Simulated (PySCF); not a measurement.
Positional isomers: azulene boryl. Gas-phase values, no solvent. One relaxed conformer stands for each flexible species; it need not be the lowest. Strings in code marks are SMILES.

The LUMO from two functionals at the same geometries (PBE0-D3(BJ)/def2-SVP), both in PySCF: PBE-D3(BJ)/def2-TZVP and PBE0-D3(BJ)/def2-TZVP. 

| species | PBE0-D3(BJ)/def2-TZVP (eV) |
|---|---|
| `c1cc2-c(ccc1)cc(c2)B` | -2.83 |
| `Bc1ccc2cccc-2cc1` | -2.96 |
| `Bc1ccc2cccccc1-2` | -2.42 |
| `Bc1cccc2cccc-2c1` | -2.50 |
| `Bc1ccccc2cccc1-2` | -2.89 |

What does PBE-D3(BJ)/def2-TZVP give for each?


- `c1cc2-c(ccc1)cc(c2)B`: -3.57
- `Bc1ccc2cccc-2cc1`: -3.68
- `Bc1ccc2cccccc1-2`: -3.19
- `Bc1cccc2cccc-2c1`: -3.25
- `Bc1ccccc2cccc1-2`: -3.64
Over these rows, drawn at random from the members with no instability flagged (it was tested for open shells, ions and some series alone), PBE minus PBE0-D3(BJ): mean -0.74 eV, from -0.78 eV to -0.72 eV.
